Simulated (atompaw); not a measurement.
# tantalum (Ta) PAW (atompaw): all-electron and pseudo phase curves

atompaw 4.2.0.5 input, output lines left out:

```
Ta 73
GGA-PBE scalarrelativistic loggrid 2001 logderivrange -7 5 301
6 6 5 4 0 0
6 1 0
5 2 3
0 0 0
c
c
c
c
v
v
c
c
c
v
v
c
c
v
c
2
2.95 2.95 2.15 1.95
n
n
y
0.7
n
custom rrkj gramschmidtortho gaussian
bessel
1.65
2.95
1.60
2.30
2.95
2.95
```

The phase is arctan(r·u′/u) with u = r·R(r), unwrapped; energies in Ry, scanned from -7 to 5 Ry. A pole is an energy at which the radial function vanishes at the test radius. The pseudo phase is shifted by a multiple of π to meet the all-electron one at the reference energy, and phase errors are pseudo minus all-electron; the curves can meet again beyond the range given. Levels narrower than the energy grid can be missing from the lists of poles.

| channel | radius (bohr) | reference energy (Ry) | poles, all-electron | poles, pseudo | unbroken range about the reference energy with phases within 0.05 rad | phase error 1 Ry above the reference energy (rad) |
| --- | --- | --- | --- | --- | --- | --- |
| s | 2.96 | -0.40 | -5.36, 1.31 | -5.36, 1.13 | below 1.8 | -0.015 |
| p | 2.96 | -0.10 | -2.85, 2.65 | -2.85, 2.73 | below 4.6 | +0.004 |
| d | 2.96 | -0.26 | 0.17 | 0.17, 4.71 | below 2.0 | -0.000 |

Phases in the s channel:

```tsv
E (Ry)	all-electron	pseudo
-7.00	1.433	1.432
-6.52	1.427	1.426
-6.04	1.419	1.418
-5.56	1.403	1.402
-5.08	-1.729	-1.730
-4.60	-1.744	-1.745
-4.12	-1.757	-1.759
-3.64	-1.774	-1.776
-3.16	-1.795	-1.798
-2.68	-1.823	-1.827
-2.20	-1.865	-1.869
-1.72	-1.935	-1.940
-1.24	-2.075	-2.081
-0.76	-2.486	-2.491
-0.28	-3.751	-3.752
0.20	-4.402	-4.412
0.68	-4.597	-4.614
1.16	-4.691	-4.717
1.64	-4.754	-4.795
2.12	-4.807	-4.881
2.60	-4.862	-5.019
3.08	-4.935	-5.415
3.56	-5.057	-6.864
4.04	-5.346	-7.496
4.52	-6.321	-7.664
5.00	-7.275	-7.742
```

Time and hardware: the atompaw run behind this needed 17 s on one thread (processor not recorded).
